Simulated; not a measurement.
Reaction (cleavage of the B–Si bond): `CB[SiH](F)F` + H–F → `CBF` + `F[SiH2]F`

Isolated molecules relaxed with PBE0-D4/def2-TZVP; ΔE leaves out vibrations. CBS: MP2 limit from def2 TZ/QZ plus the TZ coupled-cluster correction, frozen cores. This one scheme is used for every species. DFT in def2-TZVPP. Each species was taken in one conformer, which may not be the lowest.

```json
{"level": "PBE-D4", "ΔE (kJ/mol)": "-167.0", "difference from CCSD(T)/CBS": "8.1"}
{"level": "r2SCAN-D4", "ΔE (kJ/mol)": "-181.6", "difference from CCSD(T)/CBS": "-6.5"}
{"level": "PBE0-D4", "ΔE (kJ/mol)": "-169.4", "difference from CCSD(T)/CBS": "5.7"}
{"level": "ωB97X-V", "ΔE (kJ/mol)": "-179.3", "difference from CCSD(T)/CBS": "-4.2"}
{"level": "B2PLYP", "ΔE (kJ/mol)": "-188.5", "difference from CCSD(T)/CBS": "-13.4"}
{"level": "PBE0", "ΔE (kJ/mol)": "-173.9", "difference from CCSD(T)/CBS": "1.2"}
{"level": "HF/def2-TZVPP", "ΔE (kJ/mol)": "-202.3", "difference from CCSD(T)/CBS": "-27.2"}
{"level": "CCSD/def2-TZVPP", "ΔE (kJ/mol)": "-181.8", "difference from CCSD(T)/CBS": "-6.7"}
{"level": "CCSD(T)/def2-TZVPP", "ΔE (kJ/mol)": "-180.2", "difference from CCSD(T)/CBS": "-5.1"}
{"level": "MP2/def2-QZVPP", "ΔE (kJ/mol)": "-181.1", "difference from CCSD(T)/CBS": "-6.0"}
{"level": "CCSD(T)/CBS", "ΔE (kJ/mol)": "-175.1", "difference from CCSD(T)/CBS": "0"}
```

Largest T1 diagnostic among the species: 0.012.

In def2-TZVPP, CCSD(T) changes the Hartree–Fock value by +22.1 kJ/mol (the triples alone add +1.6 kJ/mol) and MP2 changes it by +18.5 kJ/mol. The D4 term adds +8.0 kJ/mol with B3LYP and +4.5 kJ/mol with PBE0; it sums over pairs of atoms, weighted by their polarisabilities, and B3LYP, whose exchange is more repulsive, gets the larger term.

B3LYP here is the variant with VWN-RPA as its local correlation; programs differ in this.

CCSD(T)/CBS has its own doubt, a few kJ/mol and more with outer-core shells, so smaller differences from it don't rank the levels.

Wall times of runs on species here (2 to 10 atoms): PBE0-D4/def2-TZVPP single point (4 runs), 0.15 to 2.2 s each on 2 to 4 threads; r2SCAN-D4/def2-TZVPP single point (4 runs), 0.5 to 3.9 s each on 2 to 4 threads; wB97X-V/def2-TZVPP single point (4 runs), 0.4 to 6.5 s each on 2 to 4 threads; CCSD(T)/def2-TZVPP single point (4 runs), 0.25 s to 1.8 min each on 2 to 4 threads; PBE0-D4/def2-TZVP relaxation (4 runs), 0.76 to 40 s each on 2 to 4 threads; MP2/def2-QZVPP single point, 16 s on 4 threads. They ran on various AMD EPYC and Arm Neoverse processors (where recorded). Some hosts were shared with other jobs. The program was a development build.
